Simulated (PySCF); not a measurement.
## The third ionisation energy along group 16

Calculated with PySCF 2.14 from differences of total energies of unrestricted determinants, without spin-orbit coupling. Values in eV. The last column holds reference values (NIST; (s) semi-empirical, (t) theoretical, else measured). Unmarked ones compare directly (S terms, centres of terms, or small fine structure); those marked * lie between the lowest fine-structure levels and include a spin-orbit shift.

```csv
element,configurations,UHF,MP2 (valence and next inner shell),CCSD (valence and next inner shell),PBE,r2SCAN,SCS-MP2 (valence),reference
"O (aug-cc-pwCVDZ, non-relativistic)",[He] 2s2 2p2 → [He] 2s2 2p1,54.520,54.721,54.499,55.211,55.521,54.591,54.936 (s) *
"S (aug-cc-pwCVDZ, non-relativistic)",[Ne] 3s2 3p2 → [Ne] 3s2 3p1,34.144,34.487,34.517,34.827,34.994,34.403,34.86 ± 0.04 (s) *
"Se (aug-cc-pwCVDZ-PP with ECP10MDF, ECP)",[Ar] 3d10 4s2 4p2 → [Ar] 3d10 4s2 4p1,30.976,31.426,31.398,31.451,31.752,31.206,31.697 ± 0.019 *
"Te (aug-cc-pwCVDZ-PP with ECP28MDF, ECP)",[Kr] 4d10 5s2 5p2 → [Kr] 4d10 5s2 5p1,26.933,27.355,27.304,27.472,27.670,27.121,27.84 ± 0.04 *
"Po (aug-cc-pwCVDZ-PP with ECP60MDF, ECP)",[Xe] 4f14 5d10 6s2 6p2 → [Xe] 4f14 5d10 6s2 6p1,25.566,25.976,25.900,26.092,26.237,25.726,27.3 ± 0.7 (s) *
```

For Po a determinant mixes LS terms or the coupling is close to jj, so these rows are model values.

"Valence" correlates the outer s and p shells and, in groups 3 to 12 and the f block, the outer d or f shell, open or full, or the next shell where the ion has no valence electron left; the wider scheme adds the next inner shell.
